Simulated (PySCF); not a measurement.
Isomers of C7H15OP.

All values: PBE0/pcSseg-1 (PySCF) at GFN2-xTB geometries, gas phase, one conformer each.

(1) Rank by HOMO–LUMO gap, lowest first.
A. `[CH3:1][C:2]([CH3:3])([CH3:4])[C@@H:5]1[CH2:6][CH2:7][P@@H:8]1=[O:9]` with C2–C5–C6–C7 -144°, C5–C6–C7–P8 19°, C6–C7–P8–O9 106°, C2–C5–P8–C7 142°
B. `[CH3:1][CH2:2][C:3]([CH3:4])([CH3:5])[P:6]1(=[O:7])[CH2:8][CH2:9]1` with C1–C2–C3–C4 171°, C2–C3–P6–O7 48°
C. `[CH3:1][CH:2]([CH3:3])[C@@H:4]1[CH2:5][CH2:6][P@@H:7](=[O:8])[CH2:9]1` with C1–C2–C4–C5 178°, C2–C4–C5–C6 -175°, C4–C5–C6–P7 39°, C5–C6–P7–O8 -138°, C6–P7–C9–C4 -14°
D. `[CH3:1][CH2:2][CH2:3][P@@:4]1(=[O:5])[CH2:6][C@@H:7]1[CH2:8][CH3:9]` with C1–C2–C3–P4 -54°, C2–C3–P4–O5 96°, C6–C7–C8–C9 -168°
E. `[CH3:1][C:2](=[O:3])[P:4]([CH3:5])[C:6]([CH3:7])([CH3:8])[CH3:9]` with C1–C2–P4–C5 -47°
F. `[CH3:1]/[CH:2]=[CH:3]\[P@:4]([CH3:5])(=[O:6])[CH2:7][CH2:8][CH3:9]` with C2–C3–P4–C5 166°, C3–P4–C7–C8 180°, P4–C7–C8–C9 -176°

(2) Rank by the lowest IAO charge on any atom, lowest value first.
A. `[CH3:1][C:2](=[O:3])[CH2:4][P:5]([CH3:6])[CH:7]([CH3:8])[CH3:9]` with C1–C2–C4–P5 70°, C2–C4–P5–C6 66°, C4–P5–C7–C8 -168°
B. `[CH3:1][CH2:2][CH2:3][P@:4]([CH3:5])(=[O:6])[CH:7]1[CH2:8][CH2:9]1` with C1–C2–C3–P4 67°, C2–C3–P4–C5 60°, C3–P4–C7–C8 157°
C. `[CH3:1][CH2:2][CH2:3][P@@:4]1(=[O:5])[CH2:6][C@@H:7]1[CH2:8][CH3:9]` with C1–C2–C3–P4 -54°, C2–C3–P4–O5 96°, C6–C7–C8–C9 -168°
D. `[CH3:1][CH:2]([CH3:3])[C@@H:4]1[CH2:5][CH2:6][P@@H:7](=[O:8])[CH2:9]1` with C1–C2–C4–C5 178°, C2–C4–C5–C6 -175°, C4–C5–C6–P7 39°, C5–C6–P7–O8 -138°, C6–P7–C9–C4 -14°

(3) Rank by the highest IAO charge on any atom, highest value first.
A. `[CH3:1][C:2](=[O:3])[P:4]([CH3:5])[C:6]([CH3:7])([CH3:8])[CH3:9]` with C1–C2–P4–C5 -47°
B. `[CH3:1][CH2:2][C:3]([CH3:4])([CH3:5])[P:6]1(=[O:7])[CH2:8][CH2:9]1` with C1–C2–C3–C4 171°, C2–C3–P6–O7 48°
C. `[CH2:1]=[CH:2][P@@:3]([CH3:4])(=[O:5])[C:6]([CH3:7])([CH3:8])[CH3:9]` with C1–C2–P3–C4 -130°
D. `[CH3:1][CH2:2][CH2:3][P@:4]([CH3:5])(=[O:6])[CH:7]1[CH2:8][CH2:9]1` with C1–C2–C3–P4 67°, C2–C3–P4–C5 60°, C3–P4–C7–C8 157°
E. `[CH3:1][C@@H:2]1[CH2:3][CH2:4][CH2:5][P@@H:6](=[O:7])[C@@H:8]1[CH3:9]` with C1–C2–C3–C4 -62°, C2–C3–C4–C5 -67°, C3–C4–C5–P6 57°, C4–C5–P6–O7 -170°
F. `[CH3:1][C:2]([CH3:3])([CH3:4])[C@@H:5]1[CH2:6][CH2:7][P@@H:8]1=[O:9]` with C2–C5–C6–C7 -144°, C5–C6–C7–P8 19°, C6–C7–P8–O9 106°, C2–C5–P8–C7 142°

## Answers

(1) E (5.70 eV), F (6.96 eV), D (7.58 eV), B (7.89 eV), A (8.09 eV), C (8.38 eV).

(2) B (-0.934 e), D (-0.918 e), C (-0.895 e), A (-0.610 e).

(3) D (+1.524 e), C (+1.504 e), B (+1.429 e), E (+1.408 e), F (+1.368 e), A (+0.424 e).

All values together:

```csv
SMILES,μ (D),HOMO (eV),LUMO (eV),lowest IAO charge (e),highest IAO charge (e),lowest Hirshfeld charge (e),highest Hirshfeld charge (e)
CCC(C)(C)P1(=O)CC1,3.93,-6.90,0.98,-0.902 (O),+1.429 (P),-0.388 (O),+0.410 (P)
C/C=C\[P@](C)(=O)CCC,3.55,-7.34,-0.38,-0.932 (O),+1.516 (P),-0.397 (O),+0.436 (P)
C=CC[P@](C)(=O)CCC,3.74,-7.20,0.09,-0.936 (O),+1.525 (P),-0.407 (O),+0.441 (P)
CCC[P@@]1(=O)C[C@@H]1CC,3.88,-6.80,0.78,-0.895 (O),+1.429 (P),-0.390 (O),+0.411 (P)
C[C@@H]1CCC[P@@H](=O)[C@@H]1C,4.42,-7.27,0.90,-0.934 (O),+1.408 (P),-0.413 (O),+0.405 (P)
CC(=O)CP(C)C(C)C,2.64,-6.82,-0.44,-0.610 (C),+0.472 (P),-0.241 (O),+0.169 (P)
CCC[P@](C)(=O)C1CC1,3.72,-7.37,0.96,-0.934 (O),+1.524 (P),-0.386 (O),+0.444 (P)
C=C[P@@](C)(=O)C(C)(C)C,3.63,-7.33,-0.52,-0.938 (O),+1.504 (P),-0.393 (O),+0.433 (P)
CCP(=O)(CC)C1CC1,3.84,-7.32,1.01,-0.942 (O),+1.519 (P),-0.397 (O),+0.436 (P)
CC(C)[C@@H]1CC[P@@H](=O)C1,4.44,-7.41,0.97,-0.918 (O),+1.403 (P),-0.414 (O),+0.412 (P)
CC(=O)P(C)C(C)(C)C,2.66,-6.49,-0.79,-0.607 (C),+0.424 (P),-0.207 (O),+0.150 (P)
CC(C)(C)[C@@H]1CC[P@@H]1=O,3.73,-7.48,0.61,-0.896 (O),+1.368 (P),-0.380 (O),+0.416 (P)
```

Conformers: `[CH3:1][CH2:2][C:3]([CH3:4])([CH3:5])[P:6]1(=[O:7])[CH2:8][CH2:9]1` with C1–C2–C3–C4 171°, C2–C3–P6–O7 48°; `[CH3:1]/[CH:2]=[CH:3]\[P@:4]([CH3:5])(=[O:6])[CH2:7][CH2:8][CH3:9]` with C2–C3–P4–C5 166°, C3–P4–C7–C8 180°, P4–C7–C8–C9 -176°; `[CH2:1]=[CH:2][CH2:3][P@:4]([CH3:5])(=[O:6])[CH2:7][CH2:8][CH3:9]` with C1–C2–C3–P4 -118°, C2–C3–P4–C5 63°, C3–P4–C7–C8 74°, P4–C7–C8–C9 172°; `[CH3:1][CH2:2][CH2:3][P@@:4]1(=[O:5])[CH2:6][C@@H:7]1[CH2:8][CH3:9]` with C1–C2–C3–P4 -54°, C2–C3–P4–O5 96°, C6–C7–C8–C9 -168°; `[CH3:1][C@@H:2]1[CH2:3][CH2:4][CH2:5][P@@H:6](=[O:7])[C@@H:8]1[CH3:9]` with C1–C2–C3–C4 -62°, C2–C3–C4–C5 -67°, C3–C4–C5–P6 57°, C4–C5–P6–O7 -170°; `[CH3:1][C:2](=[O:3])[CH2:4][P:5]([CH3:6])[CH:7]([CH3:8])[CH3:9]` with C1–C2–C4–P5 70°, C2–C4–P5–C6 66°, C4–P5–C7–C8 -168°; `[CH3:1][CH2:2][CH2:3][P@:4]([CH3:5])(=[O:6])[CH:7]1[CH2:8][CH2:9]1` with C1–C2–C3–P4 67°, C2–C3–P4–C5 60°, C3–P4–C7–C8 157°; `[CH2:1]=[CH:2][P@@:3]([CH3:4])(=[O:5])[C:6]([CH3:7])([CH3:8])[CH3:9]` with C1–C2–P3–C4 -130°; `[CH3:1][CH2:2][P:3](=[O:4])([CH2:5][CH3:6])[CH:7]1[CH2:8][CH2:9]1` with C1–C2–P3–O4 -178°, C2–P3–C5–C6 -68°, C2–P3–C7–C8 85°; `[CH3:1][CH:2]([CH3:3])[C@@H:4]1[CH2:5][CH2:6][P@@H:7](=[O:8])[CH2:9]1` with C1–C2–C4–C5 178°, C2–C4–C5–C6 -175°, C4–C5–C6–P7 39°, C5–C6–P7–O8 -138°, C6–P7–C9–C4 -14°; `[CH3:1][C:2](=[O:3])[P:4]([CH3:5])[C:6]([CH3:7])([CH3:8])[CH3:9]` with C1–C2–P4–C5 -47°; `[CH3:1][C:2]([CH3:3])([CH3:4])[C@@H:5]1[CH2:6][CH2:7][P@@H:8]1=[O:9]` with C2–C5–C6–C7 -144°, C5–C6–C7–P8 19°, C6–C7–P8–O9 106°, C2–C5–P8–C7 142°.

Time and hardware: 12 timed runs behind this (PBE0/pcSseg-1 NMR shielding; inputs of 24 atoms) took 44 s to 2.9 min of wall time each (median 81 s), on one thread of various Arm Neoverse and Intel Xeon processors (where recorded). Some hosts were shared with other jobs, which can slow a run.
